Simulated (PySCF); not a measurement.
Compound: C8H7N.
Bonds: N1–C2 (triple), C2–C3, C3–C4 (double), C4–C5, C5–C6 (double), C6–C7, C7–C8, C8–C9, C3–C7, C7–C9. Hydrogens: H10 on C4; H11 on C5; H12 on C6; H13, H14 on C8; H15, H16 on C9.

Definitions: NICS(0) = −σiso at the ring centroid; NICS(1) = −σiso and NICS(1)zz = −σzz at ±1 Å along the ring normal z. Level: GIAO PBE0/pcSseg-1 (PySCF, non-relativistic, gas phase) on the GFN2-xTB geometry, one conformer.

Rings: 1. C3–C4–C5–C6–C7; 2. C7–C8–C9.

| set | NICS(0) | NICS(1), two faces | NICS(1)zz, two faces |
| --- | --- | --- | --- |
| P | -42.7 | -7.5 / -6.8 | -22.7 / -21.8 |
| Q | -4.8 | -6.4 / -6.4 | -13.8 / -13.8 |

Q: Which set (ppm) belongs to which ring?

A: P = 2, Q = 1.
- 1 (5-membered carbocycle; formal bonds 2 double, 3 single): mean NICS(1)zz -13.8 ppm, shielded. C7 has four or more neighbours; no verdict on aromaticity is drawn.
- 2 (3-membered carbocycle; formal bonds all single): mean NICS(1)zz -22.2 ppm, shielded. C7, C8, C9 have four or more neighbours, so the value isn't read as a sign of a π ring current.

Q: How do the rings differ in shape?

A: 
```tsv
ring	bond lengths (Å)	rms pucker (Å)	HOMA	nearest outside atom to a NICS(1) probe (Å)
1	1.361, 1.434, 1.350, 1.464, 1.478	0.00	–	hydrogen 2.47
2	1.522, 1.478, 1.521	0.00	–	hydrogen 1.45
```

The PBE0/pcSseg-1 NMR shielding run behind this (16 atoms in its input) took 22 s of wall time on one thread (processor not recorded).
